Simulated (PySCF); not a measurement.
# Bk⁵⁵⁺: ionisation energy

Bk⁵⁵⁺ [Kr] 4d6 [4d3/2^4 4d5/2^2, M_J = 4] → Bk⁵⁶⁺ [Kr] 4d5 [4d3/2^4 4d5/2^1, M_J = 5/2], as a difference of total energies. All numbers are calculated (PySCF 2.14, the two-component X2C-1e Hamiltonian, in an uncontracted even-tempered set (16 s from 8.9 bohr⁻², ratio 2.8; 14 p from 12 bohr⁻², ratio 2.8; 9 d from 12 bohr⁻², ratio 2.8; 3 f from 46 bohr⁻², ratio 3)). Correlated levels: [Ar] 3d10 frozen; the 90 highest virtual spinors dropped. "Screened" scales the spin-orbit matrix elements by Boettger's factors to mimic the two-electron term; Breit and QED terms are absent.

```json
{"method": "GHF (spin-free)", "ionisation energy (eV)": "3415.1"}
{"method": "GMP2 (spin-free)", "ionisation energy (eV)": "3415.5"}
{"method": "GHF (screened spin-orbit)", "ionisation energy (eV)": "3393.1"}
{"method": "GMP2 (screened spin-orbit)", "ionisation energy (eV)": "3392.8"}
```

Breit and QED terms and the two-electron picture change are absent.

The spin-free rows relax to the high-spin LS determinant and lack the spin-orbit shift.

The labels give the starting determinants; with spin-orbit coupling the two ends relaxed to ⟨J²⟩ = 20.00, ⟨L²⟩ = 13.92, ⟨S²⟩ = 2.89 and ⟨J²⟩ = 8.75, ⟨L²⟩ = 7.31, ⟨S²⟩ = 2.80.

For comparison: 3393 ± 5 eV (theoretical estimate listed by NIST; NIST Atomic Spectra Database, ionization energies).
